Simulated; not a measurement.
Reaction (formal exchange of groups at a Ga–Sb bond): `[CH3][Sb]([OH])[GaH2]` + `CC[SiH3]` → `[SiH3]C[CH2][GaH2]` + `[CH3][SbH][OH]`

Gas-phase electronic energies from the program, PBE0-D4/def2-TZVP geometries. CCSD(T)/CBS is the MP2 limit (def2-TZVPP, def2-QZVPP) plus CCSD(T) − MP2 in def2-TZVPP, frozen cores. DFT in def2-TZVPP. B3LYP here is the variant with VWN-RPA as its local correlation; programs differ in this. Elements past krypton have def2 core potentials. For Ga, Sb outer-core shells are correlated without core-valence functions, which leaves a few kJ/mol of doubt a bond. Scalar relativity is left out up to krypton. Each species was taken in one conformer, which may not be the lowest.

Is it downhill or uphill in electronic energy at CCSD(T)/CBS, and by how much? (Estimate.)

Computed: Uphill: ΔE = +60.2 kJ/mol.

What do these levels give: B3LYP-D4, revPBE, LC-ωPBE, HF/def2-SVP, MP2/def2-SVP, CCSD/def2-SVP, CCSD(T)/def2-SVP, SCS-MP2/def2-TZVPP, CCSD/def2-TZVPP, CCSD(T)/def2-TZVPP, MP2/CBS(def2), CCSD/CBS(def2)? (An estimate is asked.)

The program gave: B3LYP-D4 72.4, revPBE 77.8, LC-ωPBE 59.2, HF/def2-SVP 88.1, MP2/def2-SVP 67.7, CCSD/def2-SVP 71.1, CCSD(T)/def2-SVP 69.5, SCS-MP2/def2-TZVPP 60.2, CCSD/def2-TZVPP 59.3, CCSD(T)/def2-TZVPP 57.1, MP2/CBS(def2) 61.1, CCSD/CBS(def2) 62.5 kJ/mol.

Largest T1 diagnostic among the species: 0.014.

Leaving LDA and LC-ωPBE aside and taking each functional with its dispersion term where it has one, the values, not all of them listed here, spread over 17.3 kJ/mol, from B97M-V to BLYP-D4. LDA lies −19.6 kJ/mol from PBE without D4. The D4 term adds −4.8 kJ/mol with B3LYP and −2.3 kJ/mol with PBE0; it sums over pairs of atoms, weighted by their polarisabilities, and B3LYP, whose exchange is more repulsive, gets the larger term.

Wall times of runs on species here (8 to 13 atoms): BLYP-D4/def2-TZVPP single point (4 runs), 1.9 to 3 s each; PBE0-D4/def2-TZVPP single point (4 runs), 2.4 to 4.8 s each; CCSD(T)/def2-SVP single point (4 runs), 2.7 to 11 s each; B97M-V/def2-TZVPP single point (4 runs), 8 to 14 s each; PBE0-D4/def2-TZVP relaxation (4 runs), 15 to 65 s each; CCSD(T)/def2-TZVPP single point (4 runs), 73 s to 4.9 min each. They ran on 2 to 4 threads of Arm Neoverse V1 or Arm Neoverse V2 (where recorded). Some hosts were shared, and the program was a development build.
